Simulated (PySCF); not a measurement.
Gas-phase reaction: 4 Zn + 2 C3H8O (1-propanol) ⇌ 4 ZnCH3 + CH3COOH

Method: PySCF energies plus ideal-gas RRHO corrections (1 bar). S°(298 K) at PBE0/def2-TZVP differs from the NASA 1993 table for C3H8O (1-propanol) (-22 J/mol/K); whether the harmonic model or the table's entry is off was not settled. † marks an energy on the PBE0/def2-TZVP geometry and frequencies; other levels use their own. MP2 freezes the core. Open shells (unrestricted): ZnCH3 (multiplicity 2); the rest are closed-shell singlets. B3LYP is the form with VWN-RPA correlation. Zn: all electrons, no relativistic terms. No R ln 2 is added for the mirror-image form of C3H8O (1-propanol). ZnCH3: computed as isolated molecules; such fragments, hydroxides, amides, oligomers or adducts are transient or little studied in the gas. MP2 isn't extrapolated to the basis-set limit; its ΔH°(298 K) is 333.7 kJ in def2-SVP and 344.1 kJ in def2-TZVPP. The harmonic model lacks anharmonicity and excited electronic states, which grow with temperature; levels with a mode under 35 cm⁻¹ are left out. Internal rotation in C3H8O (1-propanol), CH3COOH is treated as a harmonic vibration of one conformer, which makes the entropy rough.

```json
[
 {"level": "B3LYP/def2-TZVP†", "ΔE electronic, kJ": "440", "ΔH°(298 K), kJ": "392", "ΔS°(298 K), J/K": "61", "ΔG°(1800 K), kJ": "284"},
 {"level": "MP2/def2-SVP†", "ΔE electronic, kJ": "382", "ΔH°(298 K), kJ": "334", "ΔS°(298 K), J/K": "61", "ΔG°(1800 K), kJ": "226"},
 {"level": "PBE0/def2-SVP†", "ΔE electronic, kJ": "383", "ΔH°(298 K), kJ": "335", "ΔS°(298 K), J/K": "61", "ΔG°(1800 K), kJ": "227"},
 {"level": "PBE0/def2-TZVP", "ΔE electronic, kJ": "397", "ΔH°(298 K), kJ": "349", "ΔS°(298 K), J/K": "61", "ΔG°(1800 K), kJ": "241"},
 {"level": "r2SCAN/def2-TZVP†", "ΔE electronic, kJ": "329", "ΔH°(298 K), kJ": "281", "ΔS°(298 K), J/K": "61", "ΔG°(1800 K), kJ": "173"}
]
```
ΔH° is lowest at r2SCAN/def2-TZVP† and highest at B3LYP/def2-TZVP†. No reference value is set beside these.
